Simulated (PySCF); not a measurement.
# How methods differ on the ionisation energy of Np⁶⁵⁺

Np⁶⁵⁺ [Ar] 3d10 → Np⁶⁶⁺ [Ar] 3d9 [3d3/2^4 3d5/2^5, M_J = 5/2], as a difference of total energies. Calculation: PySCF 2.14, in an even-tempered Gaussian basis (15 s from 22 bohr⁻², ratio 2.8; 13 p from 29 bohr⁻², ratio 2.8; 8 d from 29 bohr⁻², ratio 2.8; 3 f from 100 bohr⁻², ratio 3); the two-component X2C-1e Hamiltonian. Correlated levels: [Ne] frozen; the 72 highest virtual spinors dropped. "Screened" scales the spin-orbit matrix elements by Boettger's factors to mimic the two-electron term; Breit and QED terms are absent.

```
                    method  ionisation energy (eV)
           GHF (spin-free)                  7692.7
          GMP2 (spin-free)                  7694.1
 GHF (screened spin-orbit)                  7610.8
GMP2 (screened spin-orbit)                  7612.2
```

Breit and QED terms and the two-electron picture change are absent.

The spin-free rows lack the spin-orbit shift.

For comparison: 7610 ± 30 eV (theoretical estimate listed by NIST; NIST Atomic Spectra Database, ionization energies).
